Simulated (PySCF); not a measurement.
## NMR parameters of WCpEt(CO)3

WCpEt(CO)3, C10H10O3W.

Cartesian coordinates in Å; atom numbers follow the order of the lines, from 1:
```xyz
24

W    -0.6019    0.0466    0.0331
C     0.7435   -0.2250    2.0020
C    -0.1734   -1.3076    1.9389
C    -1.4887   -0.7681    2.0374
C    -1.3740    0.6513    2.1577
C     0.0108    0.9846    2.1313
H     1.8274   -0.3076    1.9430
H     0.0873   -2.3613    1.8530
H    -2.4145   -1.3404    2.0579
H    -2.1972    1.3535    2.2784
H     0.4346    1.9841    2.2147
C     1.5250   -0.0512   -0.9256
C     1.7546    0.0495   -2.4215
H     1.9274   -1.0054   -0.5490
H     2.0723    0.7548   -0.4107
H     2.8315   -0.0208   -2.6542
H     1.2533   -0.7562   -2.9781
H     1.3984    1.0043   -2.8359
C    -0.3739    1.7078   -1.0306
O    -0.2142    2.6980   -1.5955
C    -2.4171    0.2608   -0.7554
O    -3.4769    0.3801   -1.1905
C    -0.6427   -1.4229   -1.3032
O    -0.6492   -2.3096   -2.0372
```

GIAO calculations in PySCF on the PBE0-D3(BJ)/def2-SVP structure: isolated species, scalar relativity only through the core potential, equivalent atoms averaged; basis pcSseg-1 (def2-TZVP on W).

(1) Give the isotropic shieldings (ppm) with KT2, PBE0.

(2) And the chemical shifts, against references computed in the same way?

(3) Which part of the shielding of O22 depends on the functional?

Results:

(1) 
```
             atoms                            environment     KT2    PBE0
               O22                     oxygen bonded to C  -136.6  -161.1
           O20/O24                     oxygen bonded to C   -92.8  -112.2
               C21                  carbon bonded to O, W   -47.5   -71.9
           C19/C23                  carbon bonded to O, W   -35.0   -57.6
    C2/C3/C4/C5/C6             carbon bonded to 2 C, W, H    94.1    87.8
               C13                carbon bonded to C, 3 H   163.2   166.6
               C12             carbon bonded to C, W, 2 H   174.8   181.4
  H7/H8/H9/H10/H11  hydrogen on a carbon bonded to 2 C, W   26.19   26.17
       H16/H17/H18       hydrogen on a carbon bonded to C   29.73   29.93
           H14/H15    hydrogen on a carbon bonded to C, W   29.83   30.30
HOMO–LUMO gap (eV)                                      –    3.25    4.98
```

(2) 
| atoms | nucleus, reference | KT2 | PBE0 |
| --- | --- | --- | --- |
| O22 | 17O, H2O | 467.3 | 495.6 |
| O20/O24 | 17O, H2O | 423.5 | 446.8 |
| C21 | 13C, TMS | 230.7 | 256.3 |
| C19/C23 | 13C, TMS | 218.2 | 242.1 |
| C2/C3/C4/C5/C6 | 13C, TMS | 89.1 | 96.6 |
| C13 | 13C, TMS | 20.1 | 17.8 |
| C12 | 13C, TMS | 8.5 | 3.0 |
| H7/H8/H9/H10/H11 | 1H, TMS | 4.99 | 5.10 |
| H16/H17/H18 | 1H, TMS | 1.44 | 1.34 |
| H14/H15 | 1H, TMS | 1.35 | 0.97 |

(3) Diamagnetic: KT2 403, PBE0 401 ppm; paramagnetic: KT2 -539, PBE0 -562 ppm. The diamagnetic part, set mainly by inner electrons, hardly moves; the paramagnetic part goes with low-lying magnetically allowed excitations and carries the spread.

W is described by an effective core potential, so it has no shielding of its own here; spin–orbit effects on the atoms bonded to it, which can be large, are absent, and the values of these neighbours are rough. The averaged C atoms aren't alike in the static structure (σ from 77 to 102 ppm); the average presumes fast exchange among these sites. Unscaled 17O shifts of doubly bonded oxygen tend to come out too high, by tens of ppm or more. Experimental scales use liquid or dissolved standards, which lie at an offset from isolated H2O (liquid H2O: subtract about 36 ppm).

Wall times with 24 atoms in the input: KT2/pcSseg-1 W:def2-TZVP NMR shielding, 63 s; PBE0/pcSseg-1 W:def2-TZVP NMR shielding, 65 s. They ran on 2 threads of Intel Xeon 6975P-C. The times give a sense of scale, and aren't a controlled comparison. The hosts were shared, so the times are rough.
